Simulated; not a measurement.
Mn(S2CMe)3 (C6H9MnS6). Total charge 0; quintet. Geometry PBE-D4/def2-SVP; atoms count from 1.

```
atom   x (Å)   y (Å)   z (Å)
 Mn1   0.058   0.057   0.056
  S2  -1.845   1.354   1.262
  C3  -2.040  -0.166   1.975
  C4  -3.156  -0.433   2.947
  S5  -0.988  -1.458   1.555
  H6  -2.884  -1.226   3.671
  H7  -3.442   0.493   3.483
  H8  -4.049  -0.786   2.385
  S9   1.166   1.849  -1.071
 C10   2.153   1.867   0.320
 C11   3.262   2.861   0.475
 S12   1.801   0.733   1.544
 H13   4.104   2.426   1.048
 H14   3.616   3.220  -0.511
 H15   2.889   3.740   1.046
 S16  -1.278  -0.573  -1.805
 C17  -0.020  -1.669  -2.218
 C18  -0.158  -2.481  -3.477
 S19   1.357  -1.789  -1.248
 H20   0.427  -3.417  -3.406
 H21  -1.219  -2.708  -3.699
 H22   0.244  -1.896  -4.333
```

The charge 0 quintet is spin-contaminated (final ⟨S²⟩ up to 6.18, 6.00 for a pure state).

**Question.** Estimate the Mulliken populations from the PBE0/def2-TZVP orbitals of the program.

**Answer.** 
| atom | charge (e) | spin (α − β) | d electrons |
| --- | --- | --- | --- |
| Mn1 | 0.20 | 4.24 | 5.45 |
| S2 | -0.24 | 0.07 | – |
| C3 | 0.23 | 0.02 | – |
| C4 | -0.38 | 0.00 | – |
| S5 | -0.17 | -0.11 | – |
| H6 | 0.15 | 0.00 | – |
| H7 | 0.15 | 0.00 | – |
| H8 | 0.15 | 0.00 | – |
| S9 | -0.15 | -0.12 | – |
| C10 | 0.25 | 0.04 | – |
| C11 | -0.38 | 0.00 | – |
| S12 | -0.15 | -0.12 | – |
| H13 | 0.16 | 0.00 | – |
| H14 | 0.15 | 0.00 | – |
| H15 | 0.16 | 0.00 | – |
| S16 | -0.18 | -0.11 | – |
| C17 | 0.22 | 0.01 | – |
| C18 | -0.38 | 0.00 | – |
| S19 | -0.24 | 0.07 | – |
| H20 | 0.15 | 0.00 | – |
| H21 | 0.15 | 0.00 | – |
| H22 | 0.15 | 0.00 | – |
Mulliken values depend strongly on the basis.

**Question.** Where does the spin sit?

**Answer.** Summed by element: Mn 4.24, S -0.31, C 0.06, H 0.01, of 4 unpaired in all. Largest on single atoms: Mn1 4.24, S9 -0.12, S12 -0.12.

**Question.** And the Mayer bond orders between heavy atoms (over 0.3)?

**Answer.** Mn1–S2 0.52 (2.60 Å); Mn1–S5 0.74 (2.37 Å); Mn1–S9 0.71 (2.39 Å); Mn1–S12 0.71 (2.39 Å); Mn1–S16 0.74 (2.38 Å); Mn1–S19 0.52 (2.61 Å); S2–C3 1.48 (1.69 Å); C3–C4 0.97 (1.50 Å); C3–S5 1.31 (1.72 Å); S9–C10 1.37 (1.71 Å); C10–C11 0.97 (1.50 Å); C10–S12 1.37 (1.71 Å); S16–C17 1.31 (1.72 Å); C17–C18 0.97 (1.50 Å); C17–S19 1.49 (1.69 Å).
